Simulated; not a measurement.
Mg VIII, 5 electrons, occupied as [He] 2p1 3s2 (not the ground configuration).

Method: scalar-relativistic Kohn-Sham, PBE, spin-unpolarised, spherical densities, finite nucleus; Fermi nuclear charge, rms radius 3.057 fm; computed with a radial shooting solver on a logarithmic mesh with Libxc functionals.

Energy parts (hartree):
total: -158.95543
kinetic: 159.39067
electron-nucleus: -336.47133
Hartree: 27.26105
exchange-correlation: -9.13581

Orbitals (lengths in bohr, moments of r in powers of bohr; r(max) is where P^2 peaks):
orbital,occ.,eigenvalue (hartree),r(max),<r^4>,<1/r>,<r>
1s,2,-57.78954,0.08483,0.001308,11.69,0.1296
2s,0,-11.04891,0.4827,0.2401,2.615,0.5672
2p,1,-10.25383,0.3912,0.1730,2.548,0.4967
3s,2,-4.18528,1.310,6.815,1.056,1.382
3p,0,-3.93500,1.268,6.500,1.027,1.346
3d,0,-3.66536,1.017,4.283,0.9929,1.186
4f,0,-1.81985,1.892,40.09,0.5255,2.153

The highest occupied level is 3s at -113.89 eV. The configuration is held as typed, so some empty levels lie below it. The density falls to 0.001 e/bohr^3 at r = 2.62 bohr. The electron density at the nucleus is 1127 e/bohr^3 (large components only).

Run time: the run behind this took 0.06 s of wall time on one thread (processor not recorded).
